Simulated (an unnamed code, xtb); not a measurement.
Final energies of silole (drawn as C1=C[SiH2]C=C1), multiplicity 1 in kcal/mol relative to the start "every atom displaced at random, sigma 0.10 A", each level at its own relaxed geometry (xtb for GFN2-xTB, else the unnamed code in def2-TZVP; the unnamed code runs restricted). Saddle points were followed down their imaginary modes. A star marks a level that ends at another structure (bonds, symmetry or shape) than PBE0. An optimiser finds the nearest stationary point, so a lower structure may exist.

The structure taken as zero, at PBE0/def2-TZVP:

```xyz
11

C     -1.0261     0.7806    -0.3598
C      0.2090     1.3018    -0.2967
Si     1.3417    -0.0800     0.2324
C     -0.0540    -1.3113     0.3227
C     -1.1700    -0.6498    -0.0209
H     -1.9054     1.3541    -0.6430
H      0.4146     2.3392    -0.5261
H      2.0174     0.1622     1.5368
H      2.3848    -0.4239    -0.7729
H     -0.0585    -2.3607     0.5868
H     -2.1534    -1.1122    -0.0594
```
Charge 0, spin multiplicity 1.

```json
[
 {"start": "every atom displaced at random, sigma 0.10 A", "ends at PBE0 as": "same bonds (C2v)", "GFN2-xTB": "0.0", "PBE": "0.0", "PBE0": "0.0"},
 {"start": "positions of Si3 and C4 exchanged", "ends at PBE0 as": "C1=CC[SiH]=C1 (Cs)", "GFN2-xTB": "12.0", "PBE": "14.4*", "PBE0": "17.1"}
]
```

* positions of Si3 and C4 exchanged, PBE: C1=CC[SiH]=C1 (C1); against PBE0: C–Si 1.77/1.91 against 1.72/1.87 Å; sorted bond angles differing by up to 14°; C–C–Si–H torsions 147/148° against 179°.
